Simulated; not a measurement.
Species: BNH3 (charge -1, singlet). 
Geometry from a B3LYP-D3(BJ)/def2-TZVP optimisation:
```
N
H 1 1.0051
H 1 1.0243 2 111.47
B 1 1.4380 2 121.29 3 180.00
H 4 1.2514 1 104.95 2 -180.00
```
Charge -1, spin multiplicity 1.

Task: Give the harmonic wavenumbers at B3LYP-D3(BJ)/def2-TZVP (finite differences of forces, unscaled).

Result: 473, 831, 912, 1102, 1145, 1592, 2117, 3234, 3597 cm⁻¹. Zero-point energy 21.4 kcal/mol.

Task: From these and the geometry, give the ideal-gas thermochemistry at 298.15 K and 1 atm (rigid rotor, harmonic oscillator).

Result: Point group Cs, rotational symmetry number 1. Rotational constants 187.4, 29.92, 25.8 GHz. S(trans) 35.91, S(rot) 18.35, S(vib) 1.17, S(elec, spin only) 0.00, S 55.4 cal/(mol K). H(298) - H(0) 2.63 kcal/mol; G - E(el) 7.6 kcal/mol.
